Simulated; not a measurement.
# Nudged elastic band run: AlF3H

Input:

```yaml
crystal:
  periodic: [false, false, false]
  atoms:
    - { symbol: Al, position_ang: [0.0, 0.0, -0.266358] }
    - { symbol: H, position_ang: [0.0, 0.0, 1.283782] }
    - { symbol: F, position_ang: [1.399697, 0.0, -1.124027] }
    - { symbol: F, position_ang: [-1.399697, 0.0, -1.124027] }
    - { symbol: F, position_ang: [0.0, 0.0, 4.380629] }
magnetization:
  spin_polarized: true
  initial_magnetization: 1
basis:
  gaussian: { orbitals: def2-SVP }
hamiltonian:
  xc: hf
neb:
  order_check: false
  images: 7
  f_tol: 0.05
  max_iterations: 60
  final_atoms:
    - { symbol: Al, position_ang: [-0.17153059, -0.62173134, -0.15533747] }
    - { symbol: H, position_ang: [0.62759015, 0.18916469, 2.24546491] }
    - { symbol: F, position_ang: [1.26913118, 0.20921956, -0.26139483] }
    - { symbol: F, position_ang: [-1.54941241, 0.20921956, -0.54460004] }
    - { symbol: F, position_ang: [-0.17577833, 0.01412754, 1.86586643] }
  initial_path:
    images:
      - { positions_ang: [[0.0, 0.0, -0.266358], [0.0, 0.0, 1.283782], [1.399697, 0.0, -1.124027], [-1.399697, 0.0, -1.124027], [0.0, 0.0, 4.380629]] }
      - { positions_ang: [[0.0, 0.0, -0.19976855], [0.0, 0.0, 1.41533645], [1.41564775, 0.0, -1.0542703], [-1.41564775, 0.0, -1.0542703], [0.0, 0.0, 4.0429717]] }
      - { positions_ang: [[0.0, 0.0, -0.1331791], [0.0, 0.0, 1.5468909], [1.4315985, 0.0, -0.9845136], [-1.4315985, 0.0, -0.9845136], [0.0, 0.0, 3.7053144]] }
      - { positions_ang: [[0.0, 0.0, -0.06658965], [0.0, 0.0, 1.67844535], [1.44754925, 0.0, -0.9147569], [-1.44754925, 0.0, -0.9147569], [0.0, 0.0, 3.3676571]] }
      - { positions_ang: [[0.0, 0.0, -2.0e-07], [0.0, 0.0, 1.8099998], [1.4635, 0.0, -0.8450002], [-1.4635, 0.0, -0.8450002], [0.0, 0.0, 3.0299998]] }
      - { positions_ang: [[-0.04288265, -0.15543284, -0.03883452], [0.15689754, 0.04729117, 1.91886608], [1.4149078, 0.05230489, -0.69909886], [-1.4849781, 0.05230489, -0.76990016], [-0.04394458, 0.00353189, 2.73896646]] }
      - { positions_ang: [[-0.0857653, -0.31086567, -0.07766884], [0.31379507, 0.09458234, 2.02773236], [1.36631559, 0.10460978, -0.55319752], [-1.5064562, 0.10460978, -0.69480012], [-0.08788917, 0.00706377, 2.44793312]] }
      - { positions_ang: [[-0.12864795, -0.46629851, -0.11650315], [0.47069261, 0.14187352, 2.13659864], [1.31772339, 0.15691467, -0.40729618], [-1.5279343, 0.15691467, -0.61970008], [-0.13183375, 0.01059566, 2.15689978]] }
      - { positions_ang: [[-0.17153059, -0.62173134, -0.15533747], [0.62759015, 0.18916469, 2.24546491], [1.26913118, 0.20921956, -0.26139483], [-1.54941241, 0.20921956, -0.54460004], [-0.17577833, 0.01412754, 1.86586643]] }
```

Run as:

```bash
$ dft run input.yaml --threads 1 --pin off --max-ram 2048MiB --backend cpu --events-out ev --progress --plain --runs-dir out
```

Output, in part (warnings, iteration lines):

```
NEB end point (image 0): max|allowed force component| = 2.196e-2 eV/Å (the criterion of neb.relax_end_points is 1.000e-2)
WARN: NEB end point (image 8): max|allowed force component| = 4.697e-1 eV/Å (the criterion of neb.relax_end_points is 1.000e-2). That is over neb.f_tol: it is no minimum, so the barrier can be far off. Relax it first
NEB iter   1: max|band force component| = 6.625e1 eV/Å  barrier→ = 8.3136 eV  barrier← = 9.7956 eV  Δτ_max = 0.1975 Å  (1211 SCF iters)
NEB iter   2: max|band force component| = 1.221e1 eV/Å  barrier→ = 0.4433 eV  barrier← = 1.9253 eV  Δτ_max = 0.2000 Å  (387 SCF iters)
NEB iter   3: max|band force component| = 7.827e0 eV/Å  barrier→ = 0.3757 eV  barrier← = 1.8577 eV  Δτ_max = 0.2000 Å  (358 SCF iters)
NEB iter   4: max|band force component| = 2.463e0 eV/Å  barrier→ = 0.4645 eV  barrier← = 1.9465 eV  Δτ_max = 0.2000 Å  (392 SCF iters)
NEB iter   5: max|band force component| = 1.437e0 eV/Å  barrier→ = 0.4390 eV  barrier← = 1.9211 eV  Δτ_max = 0.1900 Å  (360 SCF iters)
NEB iter   6: max|band force component| = 8.681e1 eV/Å  barrier→ = 11.8552 eV  barrier← = 13.3373 eV  Δτ_max = 0.1065 Å  (358 SCF iters)
NEB iter   7: max|band force component| = 8.022e1 eV/Å  barrier→ = 10.7181 eV  barrier← = 12.2001 eV  Δτ_max = 0.2000 Å  (347 SCF iters)
NEB iter   8: max|band force component| = 3.121e1 eV/Å  barrier→ = 2.5056 eV  barrier← = 3.9876 eV  Δτ_max = 0.2000 Å  (328 SCF iters)
NEB iter   9: max|band force component| = 1.653e1 eV/Å  barrier→ = 0.1626 eV  barrier← = 1.6447 eV  Δτ_max = 0.1926 Å  (348 SCF iters)
NEB iter  10: max|band force component| = 6.351e0 eV/Å  barrier→ = 0.1283 eV  barrier← = 1.6103 eV  Δτ_max = 0.2000 Å  (342 SCF iters)
NEB iter  11: max|band force component| = 2.336e0 eV/Å  barrier→ = 0.1093 eV  barrier← = 1.5913 eV  Δτ_max = 0.2000 Å  (343 SCF iters)
NEB iter  12: max|band force component| = 2.163e0 eV/Å  barrier→ = 0.2971 eV  barrier← = 1.7791 eV  Δτ_max = 0.2000 Å  (358 SCF iters)
NEB iter  13: max|band force component| = 2.132e0 eV/Å  barrier→ = 0.7639 eV  barrier← = 2.2459 eV  Δτ_max = 0.2000 Å  (433 SCF iters)
NEB iter  14: max|band force component| = 2.376e0 eV/Å  barrier→ = 0.6672 eV  barrier← = 2.1493 eV  Δτ_max = 0.1003 Å  (418 SCF iters)
NEB iter  15: max|band force component| = 1.236e0 eV/Å  barrier→ = 0.3910 eV  barrier← = 1.8730 eV  Δτ_max = 0.0986 Å  (388 SCF iters)
NEB iter  16: max|band force component| = 1.148e0 eV/Å  barrier→ = 0.2749 eV  barrier← = 1.7569 eV  Δτ_max = 0.0998 Å  (373 SCF iters)
NEB iter  17: max|band force component| = 6.899e-1 eV/Å  barrier→ = 0.1608 eV  barrier← = 1.6429 eV  Δτ_max = 0.0994 Å  (407 SCF iters)
NEB iter  18: max|band force component| = 8.566e-1 eV/Å  barrier→ = 0.2270 eV  barrier← = 1.7090 eV  Δτ_max = 0.0502 Å  (441 SCF iters)
NEB iter  19: max|band force component| = 5.687e-1 eV/Å  barrier→ = 0.4124 eV  barrier← = 1.8945 eV  Δτ_max = 0.0497 Å  (483 SCF iters)
NEB iter  20: max|band force component| = 1.498e0 eV/Å  barrier→ = 0.4697 eV  barrier← = 1.9518 eV  CI = image 5  Δτ_max = 0.0501 Å  (487 SCF iters)
NEB iter  21: max|band force component| = 1.118e0 eV/Å  barrier→ = 0.4860 eV  barrier← = 1.9680 eV  CI = image 5  Δτ_max = 0.1012 Å  (498 SCF iters)
NEB iter  22: max|band force component| = 1.314e0 eV/Å  barrier→ = 0.4293 eV  barrier← = 1.9113 eV  CI = image 5  Δτ_max = 0.1002 Å  (486 SCF iters)
NEB iter  23: max|band force component| = 1.390e0 eV/Å  barrier→ = 0.3642 eV  barrier← = 1.8463 eV  CI = image 5  Δτ_max = 0.2000 Å  (451 SCF iters)
NEB iter  24: max|band force component| = 2.355e0 eV/Å  barrier→ = 0.0217 eV  barrier← = 1.5037 eV  CI = image 5  Δτ_max = 0.0992 Å  (519 SCF iters)
NEB iter  25: max|band force component| = 1.796e0 eV/Å  barrier→ = 0.1889 eV  barrier← = 1.6709 eV  CI = image 5  Δτ_max = 0.1020 Å  (532 SCF iters)
NEB iter  26: max|band force component| = 1.316e0 eV/Å  barrier→ = 0.2038 eV  barrier← = 1.6858 eV  CI = image 5  Δτ_max = 0.1001 Å  (538 SCF iters)
NEB iter  27: max|band force component| = 1.012e0 eV/Å  barrier→ = 0.1790 eV  barrier← = 1.6610 eV  CI = image 5  Δτ_max = 0.1645 Å  (496 SCF iters)
NEB iter  28: max|band force component| = 6.148e-1 eV/Å  barrier→ = 0.0699 eV  barrier← = 1.5519 eV  CI = image 5  Δτ_max = 0.1981 Å  (539 SCF iters)
NEB iter  29: max|band force component| = 4.339e-1 eV/Å  barrier→ = 0.0268 eV  barrier← = 1.5088 eV  CI = image 5  Δτ_max = 0.1978 Å  (620 SCF iters)
NEB iter  30: max|band force component| = 4.762e-1 eV/Å  barrier→ = 0.0096 eV  barrier← = 1.4916 eV  CI = image 5  Δτ_max = 0.0987 Å  (641 SCF iters)
NEB iter  31: max|band force component| = 4.189e-1 eV/Å  barrier→ = 0.0051 eV  barrier← = 1.4871 eV  CI = image 5  Δτ_max = 0.0976 Å  (569 SCF iters)
NEB iter  32: max|band force component| = 6.959e-1 eV/Å  barrier→ = 0.0109 eV  barrier← = 1.4929 eV  CI = image 2  Δτ_max = 0.0494 Å  (560 SCF iters)
NEB iter  33: max|band force component| = 5.232e-1 eV/Å  barrier→ = -0.0002 eV  barrier← = 1.4818 eV  CI = image 1  Δτ_max = 0.0982 Å  (571 SCF iters)
NEB iter  34: max|band force component| = 1.071e0 eV/Å  barrier→ = 0.0478 eV  barrier← = 1.5299 eV  CI = image 2  Δτ_max = 0.0496 Å  (533 SCF iters)
NEB iter  35: max|band force component| = 9.143e-1 eV/Å  barrier→ = 0.0089 eV  barrier← = 1.4909 eV  CI = image 2  Δτ_max = 0.0491 Å  (523 SCF iters)
NEB iter  36: max|band force component| = 1.066e0 eV/Å  barrier→ = -0.0025 eV  barrier← = 1.4795 eV  CI = image 1  Δτ_max = 0.0497 Å  (568 SCF iters)
NEB iter  37: max|band force component| = 1.301e0 eV/Å  barrier→ = -0.0023 eV  barrier← = 1.4798 eV  CI = image 1  Δτ_max = 0.0247 Å  (577 SCF iters)
NEB iter  38: max|band force component| = 1.406e0 eV/Å  barrier→ = -0.0020 eV  barrier← = 1.4800 eV  CI = image 1  Δτ_max = 0.0491 Å  (591 SCF iters)
NEB iter  39: max|band force component| = 1.593e0 eV/Å  barrier→ = -0.0026 eV  barrier← = 1.4794 eV  CI = image 1  Δτ_max = 0.0985 Å  (534 SCF iters)
NEB iter  40: max|band force component| = 1.240e0 eV/Å  barrier→ = -0.0025 eV  barrier← = 1.4795 eV  CI = image 1  Δτ_max = 0.1988 Å  (614 SCF iters)
NEB iter  41: max|band force component| = 1.045e0 eV/Å  barrier→ = 0.0872 eV  barrier← = 1.5693 eV  CI = image 2  Δτ_max = 0.1987 Å  (624 SCF iters)
NEB iter  42: max|band force component| = 6.979e-1 eV/Å  barrier→ = 0.2153 eV  barrier← = 1.6973 eV  CI = image 5  Δτ_max = 0.2000 Å  (593 SCF iters)
NEB iter  43: max|band force component| = 1.314e0 eV/Å  barrier→ = 0.1008 eV  barrier← = 1.5828 eV  CI = image 5  Δτ_max = 0.1980 Å  (590 SCF iters)
NEB iter  44: max|band force component| = 1.686e0 eV/Å  barrier→ = 0.0302 eV  barrier← = 1.5123 eV  CI = image 5  Δτ_max = 0.1952 Å  (609 SCF iters)
NEB iter  45: max|band force component| = 1.698e0 eV/Å  barrier→ = 0.0940 eV  barrier← = 1.5761 eV  CI = image 1  Δτ_max = 0.1987 Å  (588 SCF iters)
NEB iter  46: max|band force component| = 2.827e0 eV/Å  barrier→ = 0.0073 eV  barrier← = 1.4893 eV  CI = image 1  Δτ_max = 0.0992 Å  (627 SCF iters)
NEB iter  47: max|band force component| = 3.405e0 eV/Å  barrier→ = 0.0060 eV  barrier← = 1.4880 eV  CI = image 2  Δτ_max = 0.2000 Å  (619 SCF iters)
NEB iter  48: max|band force component| = 4.323e0 eV/Å  barrier→ = 0.0143 eV  barrier← = 1.4963 eV  CI = image 4  Δτ_max = 0.0989 Å  (516 SCF iters)
NEB iter  49: max|band force component| = 1.667e0 eV/Å  barrier→ = -0.0037 eV  barrier← = 1.4784 eV  CI = image 1  Δτ_max = 0.2000 Å  (522 SCF iters)
NEB iter  50: max|band force component| = 1.540e0 eV/Å  barrier→ = 0.1518 eV  barrier← = 1.6338 eV  CI = image 4  Δτ_max = 0.2000 Å  (521 SCF iters)
NEB iter  51: max|band force component| = 2.392e0 eV/Å  barrier→ = 0.0833 eV  barrier← = 1.5654 eV  CI = image 1  Δτ_max = 0.0990 Å  (522 SCF iters)
NEB iter  52: max|band force component| = 1.681e0 eV/Å  barrier→ = 0.0168 eV  barrier← = 1.4989 eV  CI = image 1  Δτ_max = 0.2000 Å  (497 SCF iters)
NEB iter  53: max|band force component| = 3.278e0 eV/Å  barrier→ = 0.2544 eV  barrier← = 1.7364 eV  CI = image 4  Δτ_max = 0.0979 Å  (490 SCF iters)
NEB iter  54: max|band force component| = 1.852e0 eV/Å  barrier→ = 0.1570 eV  barrier← = 1.6390 eV  CI = image 4  Δτ_max = 0.1951 Å  (485 SCF iters)
NEB iter  55: max|band force component| = 1.282e0 eV/Å  barrier→ = 0.1853 eV  barrier← = 1.6673 eV  CI = image 4  Δτ_max = 0.1905 Å  (449 SCF iters)
NEB iter  56: max|band force component| = 1.561e0 eV/Å  barrier→ = 0.3229 eV  barrier← = 1.8050 eV  CI = image 4  Δτ_max = 0.0982 Å  (445 SCF iters)
NEB iter  57: max|band force component| = 3.811e0 eV/Å  barrier→ = 0.1369 eV  barrier← = 1.6189 eV  CI = image 4  Δτ_max = 0.0482 Å  (470 SCF iters)
NEB iter  58: max|band force component| = 3.823e0 eV/Å  barrier→ = 0.2592 eV  barrier← = 1.7412 eV  CI = image 4  Δτ_max = 0.0484 Å  (448 SCF iters)
NEB iter  59: max|band force component| = 1.155e0 eV/Å  barrier→ = 0.1386 eV  barrier← = 1.6207 eV  CI = image 4  Δτ_max = 0.0479 Å  (493 SCF iters)
NEB iter  60: max|band force component| = 1.015e0 eV/Å  barrier→ = 0.1232 eV  barrier← = 1.6052 eV  CI = image 4  Δτ_max = 0.0241 Å  (458 SCF iters)
Error: NEB band did not converge after 60 iterations: max|band force component| = 1.02e0 eV/Å (threshold 5.0e-2); raise `neb.max_iterations` in a new run, which can start from the last band evaluated (`neb.initial_path`, with `crystal.atoms` and `neb.final_atoms` set to its first and last images), …
```

It did not converge within its limit. The band didn't meet its force threshold, so its energies are provisional: the largest band force was still 1.02 eV/Å, and over the last iterations the top moved between 0.12 and 0.26 eV. The end points aren't both relaxed to the band's threshold either. Inner images lie below an end point, which means an intermediate or an end that isn't the lowest structure nearby.

Final band (atoms are numbered from 1 in the order of the input):

| image | path coordinate (Å) | energy (kJ/mol) | Al1–H2 (Å) | H2–F5 (Å) |
| --- | --- | --- | --- | --- |
| 0 | 0.00 | 0.0 | 1.55 | 3.10 |
| 1 | 1.21 | -0.5 | 1.55 | 3.01 |
| 2 | 2.41 | -4.1 | 1.55 | 3.15 |
| 3 | 3.62 | -11.5 | 1.55 | 3.46 |
| 4 | 4.82 | 11.9 | 1.64 | 2.31 |
| 5 | 6.29 | -179.7 | 3.16 | 2.38 |
| 6 | 7.81 | -178.3 | 3.21 | 2.35 |
| 7 | 9.33 | -150.1 | 2.42 | 0.92 |
| 8 | 10.84 | -143.0 | 2.66 | 0.91 |

Time of the run: 8.2 min on 1 thread of Arm Neoverse V1, with other jobs on the host, peak memory 0.17 GiB.
